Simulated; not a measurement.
Results of a calculation; reference values are marked as such.
Q: Excited configurations of Ac I: one electron is placed in a higher orbital outside [Rn] 7s2. The ground configuration is [Rn] 6d1 7s2. Level of theory: Dirac Kohn-Sham, PBE, spin-unpolarised, spherical densities, point nucleus; open shells are shared between the two j in proportion to 2j + 1 (a radial shooting solver on a logarithmic mesh with Libxc functionals). Excitation = E - E(ground); binding = E(ion) - E, where the ion is the core of charge +1; n* = 1/sqrt(2 binding) in atomic units, and the quantum defect is n - n*. Eigenvalue and <r> are those of j = l + 1/2.

outer orbital  excitation (eV)  binding (eV)     n*  quantum defect  eigenvalue (eV)  <r> (bohr)
6f                       4.168         0.940  3.804           2.196           -0.422       16.50
7p                       1.351         3.758  1.903           5.097           -1.774       5.984
7d                       3.611         1.497  3.014           3.986           -0.711       11.65

Estimate the row for 7f.

A: excitation (eV) 4.441; binding (eV) 0.668; n* 4.513; quantum defect 2.487; eigenvalue (eV) -0.365; <r> (bohr) 27.56. The Delta-SCF ionisation energy is 5.109 eV (NIST Atomic Spectra Database: 5.380 eV, measured). Self-interaction in the functional shifts the binding energies and quantum defects, so they are the method's values and not measured ones. Spin polarisation and multiplet splitting are left out, so open shells lie too high by an amount that depends on their filling. Sharing an open shell by 2j + 1 raises it above the true ground level by a part of the spin-orbit splitting, which enters the differences from NIST.

Beside tabulated values, note that spin-unpolarised runs miss the spin-polarisation part of the exchange energy of open shells.

Cost: 6 timed runs behind this took 0.22 to 0.35 s of wall time each (median 0.24 s), on one thread (processor not recorded).
